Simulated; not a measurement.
`CS[SiH2][SiH2]N` + H₂O → `CS[SiH2]O` + `N[SiH3]`  (formal hydrolysis of the Si–Si bond)

Program: an electronic-structure code. Geometries: PBE0-D4/def2-TZVP. ΔE: electronic, gas phase. CBS: MP2 limit from def2 TZ/QZ plus the TZ coupled-cluster correction, frozen cores. This one scheme is used for every species. Functionals use def2-TZVPP. B3LYP here is the variant with VWN-RPA as its local correlation; programs differ in this. Each species was taken in one conformer, which may not be the lowest.

`CS[SiH2][SiH2]N`:

```xyz
14

C     0.613    0.981    1.878
S     1.369   -0.593    1.379
Si   -0.313   -1.506    0.417
Si   -0.926   -0.142   -1.390
N     0.574    0.384   -2.036
H     1.387    1.555    2.386
H     0.265    1.547    1.013
H    -0.214    0.816    2.568
H    -1.432   -1.696    1.385
H     0.181   -2.837   -0.023
H    -1.711   -0.886   -2.413
H    -1.825    0.953   -0.906
H     1.383    0.415   -1.436
H     0.650    1.009   -2.821
```

H₂O:

Z-matrix (Å, degrees):
```
O
H 1 0.960
H 1 0.960 2 105.1
```

`CS[SiH2]O`:

Z-matrix (Å, degrees):
```
C
S 1 1.818
H 1 1.089 2 111.0
H 1 1.090 2 110.8 3 -122.4
H 1 1.089 2 106.9 3 118.9
Si 2 2.119 1 99.7 3 59.8
O 6 1.646 2 113.6 1 -63.8
H 6 1.485 2 104.1 1 173.6
H 6 1.481 2 110.9 1 52.7
H 7 0.959 6 116.7 2 -56.8
```

`N[SiH3]`:

```xyz
7

N     0.749    0.646   -0.398
Si   -0.379   -0.448    0.301
H     0.750    1.612   -0.111
H     0.981    0.566   -1.375
H    -0.319   -0.284    1.777
H    -1.804   -0.268   -0.108
H     0.022   -1.825   -0.086
```

CCSD(T)/CBS gives -22.9 kcal/mol.

Question: Another level gave -23.9 kcal/mol. Which?
A. CCSD(T)/def2-TZVPP
B. PBE/def2-TZVPP
C. CCSD/def2-TZVPP
D. B3LYP/def2-TZVPP

Answer: A. CCSD(T)/def2-TZVPP -23.9, CCSD/def2-TZVPP -24.9, B3LYP -26.4, PBE -20.5 kcal/mol.

Largest T1 diagnostic among the species: 0.011.

From PBE to PBE0 (25 % exact exchange), in def2-TZVPP and without D4, ΔE moves by −1.1 kcal/mol. In def2-TZVPP, CCSD(T) changes the Hartree–Fock value by +7.4 kcal/mol (the triples alone add +1.0 kcal/mol) and MP2 changes it by +6.2 kcal/mol.

CCSD(T)/CBS has its own doubt, a few kJ/mol and more with outer-core shells, so smaller differences from it don't rank the levels.

Wall times of runs on species here (3 to 14 atoms): PBE0-D4/def2-TZVPP single point (4 runs), 0.2 to 4.5 s each on 2 to 4 threads, plus one NVIDIA H100 GPU for one of the runs; CCSD(T)/def2-TZVPP single point (4 runs), 0.3 s to 2.2 min each on 2 to 4 threads, plus one NVIDIA H100 GPU for one of the runs; PBE0-D4/def2-TZVP vibrational analysis (3 runs), 0.8 s to 3 min each on 2 to 4 threads; PBE0-D4/def2-TZVP relaxation (4 runs), 0.8 to 92 s each on 2 to 4 threads, plus one NVIDIA H100 GPU for one of the runs. They ran on various AMD EPYC and Arm Neoverse processors (where recorded). Some hosts and some GPUs were shared, and the program was a development build.
